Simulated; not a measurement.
Harmonic frequencies (cm⁻¹) at PBE0-D4/def2-TZVP from the program: 113, 212, 223, 251, 333, 401, 423, 762, 838, 884, 931, 968, 976, 1110, 1147, 1202, 1245, 1285, 1351, 1375, 1396, 1412, 1469, 1480, 1486, 1495, 1503, 3041, 3042, 3048, 3082, 3112, 3117, 3126, 3140, 3144.

Each molecule was computed in one conformer, which needn't be the lowest.

**Question.** Which molecule is it?
A. `CCC(C)Cl`
B. `CC(C)CCl`
C. `c1ccc2n[nH]nc2c1`
D. `CC(C)(C)Cl`

**Answer.** B.

Wall times of runs on species here: PBE0-D4/def2-TZVP vibrational analysis (4 runs), 2.4 to 5 min each. They ran on 2 to 4 threads of various AMD EPYC, Arm Neoverse and Intel Xeon processors, plus one NVIDIA H100 GPU for one of the runs. Shared hosts and GPUs; development build.
